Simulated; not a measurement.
Reactions of C3H6OS (`CCC(=O)S`).

Computed with an electronic-structure code on PBE0-D4/def2-TZVP structures; ΔE is electronic, products minus reactants. CCSD(T)/CBS adds triple-zeta CCSD(T) − MP2 to the extrapolated MP2 energy (def2 sets, frozen cores). This one scheme is used for every species, atoms too. DFT in def2-TZVPP. No spin–orbit coupling; open shells (•) take unrestricted orbitals. Spin–orbit coupling would lower the free atoms: a little for C, O, S. For Ga, Se outer-core shells are correlated without core-valence functions, so the limit isn't a true one: a few kJ/mol of doubt a bond, and 10 to 20 or more in all where bonds break to atoms. Scalar relativity is left out up to krypton. Each species was taken in one conformer, which may not be the lowest.

| reaction | MP2/CBS(def2) (kJ/mol) | ωB97X-V (kJ/mol) | PBE0-D4 (kJ/mol) | HF/CBS(def2) (kJ/mol) | CCSD(T)/CBS(def2) (kJ/mol) |
| --- | --- | --- | --- | --- | --- |
| `CCC(=O)S` + `N[SiH3]` → `O=C(S)N[SiH3]` + ethane | -28 | -31 | -33 | -34 | -27 |
| `CCC(=O)S` + ethanol → `CCOC(=O)CC` + H₂S | -39 | -51 | -42 | -61 | -44 |
| `CCC(=O)S` + `[GaH3]` → `O=[C](S)[GaH2]` + ethane | -1 | 9 | 3 | 12 | -2 |
| `CCC(=O)S` → `C/C(S)=C/O` | 71 | 83 | 77 | 85 | 72 |
| `CCC(=O)S` + H₂Se → `O=C(S)C[SeH]` + CH₄ | 5 | 16 | 12 | 23 | 10 |
| `CCC(=O)S` + NH₃ → `CCC(N)=O` + H₂S | -22 | -35 | -31 | -49 | -26 |
| `CCC(=O)S` + H₂O → `O=C(S)CO` + CH₄ | 50 | 34 | 36 | 33 | 45 |
| `CCC(=O)S` → `SC1COC1` | 152 | 142 | 147 | 154 | 148 |
| `CCC(=O)S` → 3 C• + 6 H• + O• + S• | 4437 | 4370 | 4393 | 3134 | 4354 |

Largest T1 diagnostic: 0.017, for `O=[C](S)[GaH2]`.

Wall times of runs on species here (3 to 17 atoms): PBE0-D4/def2-TZVPP single point (18 runs), 0.2 to 8.5 s each on 2 to 4 threads, plus one NVIDIA H100 GPU for one of the runs; CCSD(T)/def2-TZVPP single point (18 runs), 0.3 s to 2.6 min each on 2 to 4 threads, plus one NVIDIA H100 GPU for one of the runs. They ran on various AMD EPYC and Arm Neoverse processors (where recorded). Some hosts and some GPUs were shared, so the times are rough. The program was a development build.
